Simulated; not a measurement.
Species: Fm V. Configuration: [Rn] 5f10. Calculated with a radial shooting solver on a logarithmic mesh with Libxc functionals: Dirac Kohn-Sham, PBEsol, spin-unpolarised, spherical densities, point nucleus; open shells are shared between the two j in proportion to 2j + 1.

Normalised radial functions P(r) = r R(r) (large component), r in bohr:

r           5d3/2    5f5/2
0.00104    0.0001   0.0000
0.001398   0.0003   0.0000
0.001865   0.0005   0.0000
0.002507   0.0009   0.0000
0.003344   0.0017   0.0000
0.004496   0.0034   0.0000
0.005996   0.0066   0.0001
0.008062   0.0130   0.0001
0.01075    0.0250   0.0004
0.01434    0.0477   0.0010
0.01928    0.0900   0.0027
0.02572    0.1598   0.0070
0.03457    0.2695   0.0178
0.04611    0.4071   0.0418
0.062      0.5357   0.0933
0.08269    0.5503   0.1852
0.1112     0.3229   0.3294
0.1483    -0.1600   0.4883
0.1994    -0.6765   0.5755
0.2659    -0.7359   0.4538
0.3575    -0.0807   0.0468
0.4768     0.8652  -0.5101
0.6411     1.3755  -0.9647
0.855      1.1378  -1.0741
1.15       0.5761  -0.8743
1.533      0.1869  -0.5596
2.061      0.0340  -0.2738
2.749      0.0033  -0.1004
3.696      0.0001  -0.0235
4.93       0.0000  -0.0032

5d3/2: eigenvalue -192.87 eV, 2 radial nodes at r = 0.136, 0.367 bohr, <r> = 0.725 bohr, 90 % of the charge inside 1.05 bohr. 5f5/2: eigenvalue -52.380 eV, 1 radial node at r = 0.367 bohr, <r> = 1.01 bohr, 90 % of the charge inside 1.58 bohr.

Cost: the calculation behind this took 0.29 s of wall time on one thread (processor not recorded).
